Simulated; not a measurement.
Predict a relaxed structure of La(3-CNacac)3 (C18H18LaN3O6), charge 0, singlet, at PBE-D4/def2-SVP.


Cartesian coordinates in Å:
```
La -0.001 -0.005 -0.002
O -0.496 -2.292 0.634
C -0.823 -2.976 1.656
C -1.020 -4.461 1.479
C -1.013 -2.399 2.960
C -1.379 -3.266 4.032
N -1.683 -3.979 4.918
C -0.854 -0.998 3.244
C -1.078 -0.510 4.653
O -0.530 -0.142 2.361
H -0.334 -5.028 2.143
H -2.047 -4.758 1.776
H -0.837 -4.738 0.426
H -0.395 -1.024 5.360
H -0.915 0.582 4.700
H -2.107 -0.752 4.991
O -0.955 -0.326 -2.209
C -1.864 0.147 -2.963
C -2.036 -0.462 -4.332
C -2.727 1.228 -2.569
C -3.712 1.676 -3.499
N -4.525 2.048 -4.265
C -2.653 1.883 -1.290
C -3.615 3.006 -0.989
O -1.812 1.561 -0.392
H -3.063 -0.864 -4.454
H -1.913 0.307 -5.121
H -1.298 -1.271 -4.475
H -4.664 2.654 -1.067
H -3.424 3.397 0.026
H -3.509 3.821 -1.734
O 2.212 -0.617 -0.783
C 3.390 -0.142 -0.861
C 4.462 -1.008 -1.475
C 3.740 1.171 -0.391
C 5.095 1.597 -0.531
N 6.213 1.949 -0.644
C 2.803 2.080 0.211
C 3.287 3.436 0.663
O 1.574 1.799 0.382
H 4.914 -0.505 -2.354
H 5.291 -1.172 -0.756
H 4.029 -1.978 -1.778
H 3.724 3.998 -0.188
H 2.447 4.005 1.099
H 4.101 3.330 1.410
```
Point group D3 (tolerance 0.1 Å). The metal has 6 neighbours: O 2.43 Å, O 2.43 Å, O 2.43 Å, O 2.43 Å, O 2.43 Å, O 2.43 Å. This is one stationary point.

In the def2 sets La takes a core potential; there is no spin–orbit coupling. Single mean-field runs in def2-SVP are fitted with def2-universal-jkfit.

The PBE-D4/def2-SVP relaxation behind this (46 atoms in its input) took 95 s on one NVIDIA H100 GPU, with 2 threads of AMD EPYC 7R13. Launch command: `dft run in.yaml --threads 2 --pin off --events-out ev --progress --plain --max-ram 32768MiB --backend cuda --devices 0, --max-vram 18GiB`. The host and GPU were shared with other jobs. The program was a development build.
